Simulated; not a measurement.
A set of 12 reactions (ligand exchange), with CCSD(T)/CBS values in kJ/mol:

```
                                                                                 reaction      ΔE
                              `N[SiH2]O[SiH2][SiH3]` + H₂S → `[SiH3][SiH2]O[SiH2]S` + NH₃    -0.4
                                 `C#[C][Al]([CH3])[F]` + HCl → `C#[C][Al]([F])[Cl]` + CH₄  -160.2
                                         `O[Si]1(Cl)CO1` + CH₃OH → `CO[Si]1(Cl)CO1` + H₂O    -4.4
                                            `COB1C[SiH2]1` + HCl → `ClB1C[SiH2]1` + CH₃OH    48.1
                                        `[OH][In]([F])[F]` + HI → `[F][In]([F])[I]` + H₂O  -126.5
`O[SiH](O)[SiH2][SiH3]` + `C=C[Si](N)(O)Cl` → `C=C[Si](N)(Cl)O[SiH3]` + `O[SiH](O)[SiH3]`   -98.2
                                        `BOB[SiH2][AlH2]` + NH₃ → `N[SiH2][AlH2]` + `BOB`   -40.8
                                                       `NB(N)Cl` + HCl → `NB(Cl)Cl` + NH₃     9.5
                        `[SiH3][SiH2][InH2]` + `CB(O)F` → `CB(F)O[SiH3]` + `[SiH3][InH2]`   -71.4
          `[SiH3][GeH2][B](Cl)Cl` + `C[SiH](N)S` → `C[SiH](S)N[SiH3]` + `Cl[B](Cl)[GeH3]`   -32.3
                                       `CC[SiH2][SeH]` + H₂Se → `[SeH][SiH2][SeH]` + `CC`   -69.6
                                      `O[SiH2][SiH](F)S` + H₂S → `F[SiH](S)S` + `O[SiH3]`   -73.9
```

Calculated with an electronic-structure code (gas phase, PBE0-D4/def2-TZVP geometries, no zero-point term in ΔE). CCSD(T)/CBS adds triple-zeta CCSD(T) − MP2 to the extrapolated MP2 energy (def2 sets, frozen cores). This one scheme is used for every species. Functionals use def2-TZVPP. B3LYP here is the variant with VWN-RPA as its local correlation; programs differ in this. def2 core potentials past Kr. For Ge, I, In, Se outer-core shells are correlated without core-valence functions, which leaves a few kJ/mol of doubt a bond. Scalar relativity is left out up to krypton. One conformer a species, not always the lowest.

**Question.** Give the mean, mean absolute and largest difference (level minus CCSD(T)/CBS, kJ/mol) for: PBE-D4, B3LYP-D4, B2PLYP, r2SCAN, B3LYP, HF/def2-TZVPP, MP2/def2-TZVPP, SCS-MP2/def2-TZVPP, CCSD/def2-TZVPP, HF/def2-QZVPP, MP2/def2-QZVPP, SCS-MP2/def2-QZVPP, MP2/CBS(def2), CCSD/CBS(def2). (Best estimate.)

**Answer.** The calculation gave: 
```
             level  mean  mean absolute  largest
            PBE-D4   9.6           12.2     31.9
          B3LYP-D4   2.0            2.7      7.9
            B2PLYP   0.1            3.0      8.0
            r2SCAN   3.1            4.9     15.8
             B3LYP   2.4            3.6      7.6
     HF/def2-TZVPP  -8.8           14.4    -31.1
    MP2/def2-TZVPP  -3.1            3.9     -9.2
SCS-MP2/def2-TZVPP  -3.4            6.1    -13.9
   CCSD/def2-TZVPP   1.0            3.8      8.0
     HF/def2-QZVPP  -9.3           15.1    -32.2
    MP2/def2-QZVPP  -4.4            4.4     -9.7
SCS-MP2/def2-QZVPP  -4.6            5.8    -14.1
     MP2/CBS(def2)  -5.0            5.0    -10.1
    CCSD/CBS(def2)  -1.0            2.2     -5.1
```

The largest T1 diagnostic in the set is 0.018, for `[OH][In]([F])[F]` (customary mark 0.02).

CCSD(T)/CBS is a level of theory with its own doubt, and the functionals carry their triple-zeta basis error, so these figures describe this set and don't rank the functionals.

Wall-clock times of runs on species here (2 to 15 atoms): PBE-D4/def2-TZVPP single point (41 runs), 0.2 to 6 s each on 2 to 4 threads, plus one NVIDIA H100 GPU for 5 of the runs; PBE0-D4/def2-TZVPP single point (41 runs), 0.2 to 6 s each on 2 to 4 threads, plus one NVIDIA H100 GPU for 5 of the runs; CCSD(T)/def2-QZVPP single point (11 runs), 0.95 s to 4.8 min each on 2 to 4 threads, plus one NVIDIA H100 GPU for one of the runs; MP2/def2-QZVPP single point (30 runs), 3.6 to 39 s each on 2 to 4 threads, plus one NVIDIA H100 GPU for 5 of the runs; CCSD(T)/def2-TZVPP single point (41 runs), 0.25 s to 16 min each on 2 to 4 threads, plus one NVIDIA H100 GPU for 7 of the runs; PBE0-D4/def2-TZVP vibrational analysis (29 runs), 0.8 s to 3 min each on 2 to 4 threads, plus one NVIDIA H100 GPU for one of the runs. They ran on various AMD EPYC, Arm Neoverse and Intel Xeon processors (where recorded). Some hosts and some GPUs were shared, so the times are rough. The program was a development build.
